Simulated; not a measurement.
Problem. The mean radii <r> (bohr) of the occupied orbitals of an atom or ion are listed with their occupations. Calculated with a radial shooting solver on a logarithmic mesh with Libxc functionals: Dirac Kohn-Sham, LB94 model potential, spin-unpolarised, spherical densities, finite nucleus; Fermi nuclear charge, rms radius of each element as measured or else 0.836 A^(1/3) + 0.57 fm.

orbital  occ.      <r>
1s1/2       2  0.01321
2s1/2       2  0.05449
2p1/2       2  0.04391
2p3/2       4  0.05436
3s1/2       2   0.1399
3p1/2       2   0.1309
3p3/2       4   0.1484
3d3/2       4   0.1273
3d5/2       6   0.1325
4s1/2       2   0.2751

Name the element and its charge. Open shells, if any, fill j = l - 1/2 first.

Solution. Z = 94, plutonium, charge +64: Pu64+ in [Ar] 3d10 4s2. The 1s radius gives Z: for a bare nucleus <r> = (2 gamma + 1)/(2Z) with gamma = sqrt(1 - (Z/c)^2), 0.01306 bohr for Z = 94, and screening makes it slightly larger (0.01321 here). The occupations add up to 30, and the charge is Z minus that.

Time and hardware: the run behind this took 0.09 s on one thread (processor not recorded).
